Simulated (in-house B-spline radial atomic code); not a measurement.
**Lr⁵⁺: [Ar] 3d10 4s1 4p6 4d10 4f14 5s2 5p6 5d10 5f14 6s2 (6p1/2)2 (6p3/2)3 (with a hole in an inner shell)**

Computed with an all-electron radial atomic-structure program (B-spline basis): Dirac-Hartree-Fock, average of the jj configuration, Fermi nucleus of rms radius 5.94651 fm.

Effective charges: Z_r = [3n² - l(l+1)]/(2<r>) from the radius, Z_e = n√(-2ε) from the energy, and Slater's rules. Values are occupation-weighted means over j. An effective charge above Z reflects the relativistic contraction of the inner shells.

| shell | electrons | ε (eV) | <r> (bohr) | Z_r | Z_e | Slater |
| --- | --- | --- | --- | --- | --- | --- |
| 1s | 2 | -154300 | 0.01143 | 131.22 | 106.50 | 102.70 |
| 2s | 2 | -30440 | 0.04703 | 127.59 | 94.60 | 98.85 |
| 2p | 6 | -24906 | 0.04526 | 110.48 | 85.57 | 98.85 |
| 3s | 2 | -8114.9 | 0.1233 | 109.47 | 73.27 | 91.75 |
| 3p | 6 | -6576.7 | 0.1289 | 96.95 | 65.96 | 91.75 |
| 3d | 10 | -5158.1 | 0.1202 | 87.38 | 58.41 | 81.85 |
| 4s | 1 | -2313.3 | 0.2657 | 90.33 | 52.16 | 75.60 |
| 4p | 6 | -1786.3 | 0.2871 | 80.10 | 45.83 | 75.60 |
| 4d | 10 | -1259.1 | 0.2991 | 70.21 | 38.48 | 64.85 |
| 4f | 14 | -780.63 | 0.2871 | 62.69 | 30.30 | 53.45 |
| 5s | 2 | -607.14 | 0.536 | 69.97 | 33.40 | 46.20 |
| 5p | 6 | -435.17 | 0.6032 | 60.51 | 28.28 | 46.20 |
| 5d | 10 | -247.87 | 0.6972 | 49.48 | 21.34 | 32.85 |
| 6s | 2 | -141.05 | 1.157 | 46.67 | 19.32 | 14.70 |
| 6p | 5 | -96.601 | 1.382 | 38.35 | 15.99 | 14.70 |
| 5f | 14 | -82.636 | 0.9122 | 34.53 | 12.32 | 21.45 |

The least bound orbital is 5f7/2 at -81.23 eV, while the most diffuse is 6p3/2 (<r> = 1.469 bohr against 0.9219 bohr): energy order and size order differ. The part-filled 4s shell lies below the filled 5f shell in orbital energy.

For the 1s electron the small component carries 16.7 % of the norm, the zero-frequency Breit interaction raises the level by 764.8 eV, self-energy by 565.2 eV, and vacuum polarisation lowers it by 169.1 eV.

The run behind this took 1.7 s of wall time on one thread (processor not recorded).
